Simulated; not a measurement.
Two structures, one formula

The two ends of one reaction step of CH$_{7}$ClOSi, closed shell (PBE0-D4/def2-TZVP).

A:

Si1  (-1.230, 0.927, 0.003)
Cl2  (2.949, 0.969, -1.046)
H3  (-2.263, 0.258, -0.831)
H4  (-1.713, 0.989, 1.407)
H5  (-0.915, 2.276, -0.514)
H6  (1.741, 0.671, -0.648)
O7  (0.190, 0.077, -0.069)
C8  (0.282, -1.275, 0.345)
H9  (-0.385, -1.911, -0.244)
H10  (1.310, -1.605, 0.192)
H11  (0.033, -1.377, 1.406)
(Å)

B:

Si1  (-0.771, 1.769, -0.363)
Cl2  (1.264, 1.832, -0.737)
H3  (-1.457, 1.143, -1.511)
H4  (-1.008, 1.052, 0.907)
H5  (-1.200, 3.182, -0.225)
H6  (0.811, -0.833, -1.087)
O7  (0.054, -1.185, -0.610)
C8  (0.501, -1.643, 0.648)
H9  (1.200, -2.482, 0.554)
H10  (0.982, -0.848, 1.230)
H11  (-0.376, -1.988, 1.195)
(Å)

Computed with an electronic-structure code (basis: def2-TZVPP); correlated methods freeze the cores. B3LYP uses VWN-RPA correlation.

(1) Which structure is lower at CCSD(T), and by how much? (Judge from chemistry; the value comes from the calculation.)

(2) Do the other methods give the same order? (A judgement: the text doesn't fix the answer.)

No T1 diagnostic of these runs exceeds 0.010.

Answers

(1) By the calculation: A, by 0.066 eV (electronic energy, against the other). By their contacts, A is a complex of CH₆OSi ([CH3][O][SiH3]) + HCl and B is a complex of SiH₃Cl ([SiH3][Cl]) + CH₄O ([CH3][OH]).

(2) The calculation gives: Not all: PBE-D4, PBE0-D4, wB97M-V give the other order.

| method | E(B) − E(A) (eV) |
| --- | --- |
| SPW92 | 0.100 |
| PBE-D4 | -0.005 |
| BLYP-D4 | 0.084 |
| r2SCAN-D4 | 0.020 |
| B97M-V | 0.011 |
| PBE0-D4 | -0.014 |
| B3LYP-D4 | 0.071 |
| r2SCAN0-D4 | 0.008 |
| BHLYP-D4 | 0.061 |
| CAM-B3LYP-D4 | 0.106 |
| wB97X-V | 0.011 |
| wB97M-V | -0.008 |
| B2PLYP | 0.081 |
| PBE-QIDH | 0.020 |
| RPA on PBE | 0.075 |
| HF | 0.034 |
| MP2 | 0.073 |
| CCSD | 0.061 |
| CCSD(T) | 0.066 |

Labels in which every atom is bracketed show which atoms are joined, not bond orders.

For scale, one of the runs: CCSD(T)/def2-TZVPP, 244 basis functions, launched by `dft run in.yaml --threads 4 --pin off --events-out ev --progress --plain --max-ram 9574MiB`. Hardware: 4 CPU threads of an Arm Neoverse V2, shared host. Wall time 100 s; peak host memory 4.7 GiB.
